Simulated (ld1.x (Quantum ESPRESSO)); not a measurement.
## Building the TM potential for lutetium (LDA (PZ), scalar-relativistic).

- Element: lutetium (Lu)
- Generator: ld1.x (Quantum ESPRESSO) 7.5
- Type: norm-conserving Troullier–Martins (Kleinman–Bylander form)
- Functional: LDA (PZ)
- Relativity: scalar-relativistic
- Frozen core: [Kr] 4d10 4f14
- Valence charge: 11
- Reference configuration: 5s2 5p6 5d1 6s1.5 6p0.5
- Partial waves: 5s (bound): rc 1.75 bohr; 5d (bound): rc 2.50 bohr; 5p (bound): rc 1.65 bohr
- Local potential: the p channel
- Core correction: none

Occupied shells without a wave of their own: 6p, 6s. They enter only through the test configuration that unscreens the potential.

Q: Is a potential produced?

A: No. ld1.x (Quantum ESPRESSO) 7.5 stopped with "run_pseudo: Errors in PS-KS equation": the pseudo-atom solver did not find the valence states with the expected number of nodes, which is the usual sign of a ghost state. Before that it printed "Warning: n=2, l=0 expected 1 nodes, found 2".

Time and hardware: the calculation behind this lasted 1.3 s of wall time on one thread (processor not recorded).
